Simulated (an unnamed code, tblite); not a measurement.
Removing and adding an electron: cis-Zr(NHMe2)2Cl4 (C4H14Cl4N2Zr). Total charge 0; singlet. Geometry: r2SCAN-D4/def2-SVP. The unnamed code, gas phase; energy differences of separate SCF runs; the oxidised species was run as a doublet alone; the reduced species was run as a doublet alone.

```
atom   x (Å)   y (Å)   z (Å)
 Zr1   1.555  -0.093  -0.690
  N2  -0.843  -0.003  -1.373
  C3  -1.805  -1.010  -0.901
  C4  -0.993   0.205  -2.829
  H5  -1.071   0.896  -0.939
  H6  -1.789  -1.081   0.196
  H7  -1.532  -1.995  -1.303
  H8  -2.833  -0.759  -1.219
  H9  -2.043   0.439  -3.085
 H10  -0.345   1.031  -3.150
 H11  -0.687  -0.705  -3.362
Cl12   3.679   0.112   0.349
 N13   0.451   0.036   1.540
 C14  -0.389   1.189   1.894
 C15   1.378  -0.282   2.648
 H16  -0.150  -0.788   1.437
 H17  -1.160   1.360   1.129
 H18   0.233   2.093   1.945
 H19  -0.888   1.036   2.868
 H20   0.824  -0.420   3.593
 H21   1.930  -1.200   2.410
 H22   2.099   0.538   2.767
Cl23   2.218  -0.473  -2.938
Cl24   1.094   2.297  -0.815
Cl25   1.069  -2.424  -0.171
```

In the def2 sets Zr takes a core potential; there is no spin–orbit coupling. The xTB rows come from tblite.

| level | −HOMO (eV) | vertical IE (eV) | −LUMO (eV) | vertical EA (eV) | HOMO–LUMO gap (eV) | IE − EA (eV) | remarks |
| --- | --- | --- | --- | --- | --- | --- | --- |
| GFN1-xTB | 12.82 | 14.72 | 10.02 | 7.43 | 2.81 | 7.29 | – |
| GFN2-xTB | 11.16 | 13.19 | 8.41 | 5.83 | 2.75 | 7.36 | – |
| PBE-D4/def2-TZVP | 6.98 | – | 2.69 | 0.30 | 4.29 | – | HOMO above zero (-1 doublet) |
| PBE0-D4/def2-TZVP | 8.33 | 9.97 | 1.92 | 0.53 | 6.41 | 9.44 | HOMO above zero (-1 doublet) |
| BHLYP-D4/def2-TZVP | 9.52 | 10.39 | 0.94 | 0.63 | 8.58 | 9.76 | – |

Run but left out: PBE-D4/def2-TZVP (charge +1 doublet: an occupied level 0.07 eV above an empty one).   A HOMO above zero means that the electron is unbound at that level or that self-interaction error raises the level; the energy of removing that electron tells which. Raw xTB energy differences between charge states are shifted by several eV; the methods need an empirical correction for them. Sets without diffuse functions give affinities that are too small.

Wall time of the runs with 25 atoms in the input: PBE-D4/def2-TZVP single point in the unnamed code (2 runs), 14 to 46 s each on 6 threads; BHLYP-D4/def2-TZVP single point in the unnamed code (3 runs), 41 s to 3.5 min each on 6 threads; PBE0-D4/def2-TZVP single point in the unnamed code (3 runs), 40 s to 3.5 min each on 6 threads. They ran on Intel Xeon at 2.5 GHz. The hosts were shared, so the times are rough. The unnamed code was a development build.
